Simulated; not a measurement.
All-electron atom: Rn II in [Xe] 4f14 5d9.5 6s1.5 6p6 (fractional occupations, a model configuration).

All-electron calculation, Dirac Kohn-Sham, PBEsol, spin-unpolarised, spherical densities, point nucleus; open shells fill j = l - 1/2 first. Program: a radial shooting solver on a logarithmic mesh with Libxc functionals.

Energy parts (eV):
part                       energy
total                  -642565.00
kinetic                 762731.59
electron-nucleus      -1637563.15
Hartree                 243633.48
exchange-correlation    -11366.92

Orbitals (lengths in bohr, moments of r in powers of bohr):
orbital  occ.  eigenvalue (eV)      <r^2>
1s1/2       2        -98436.51  0.0003150
2s1/2       2        -17918.46   0.004694
2p1/2       2        -17237.15   0.003278
2p3/2       4        -14486.89   0.004453
3s1/2       2        -4403.741    0.03038
3p1/2       2        -4095.537    0.02748
3p3/2       4        -3473.511    0.03372
3d3/2       4        -2974.685    0.02554
3d5/2       6        -2844.476    0.02722
4s1/2       2        -1059.611     0.1436
4p1/2       2        -923.9841     0.1446
4p3/2       4        -767.5173     0.1743
4d3/2       4        -548.4834     0.1777
4d5/2       6        -519.3425     0.1876
4f5/2       6        -233.3169     0.1936
4f7/2       8        -226.2719     0.1991
5s1/2       2        -214.0584     0.6604
5p1/2       2        -164.8293     0.7370
5p3/2       4        -131.8442     0.8963
5d3/2       4         -61.1851      1.256
5d5/2     5.5         -56.6641      1.338
6s1/2     1.5         -32.2074      3.680
6p1/2       2         -20.0566      4.989
6p3/2       4         -15.7999      6.374

The highest occupied level is 6p3/2 at -15.800 eV. Summed over all electrons, <r^2> = 66.17 bohr^2, which gives a Langevin (diamagnetic) susceptibility term of -52.4 x 10^-6 cm^3/mol. The density falls to 0.001 e/bohr^3 at r = 4.27 bohr.

Cost: the run behind this took 0.19 s (wall time) on one thread (processor not recorded).
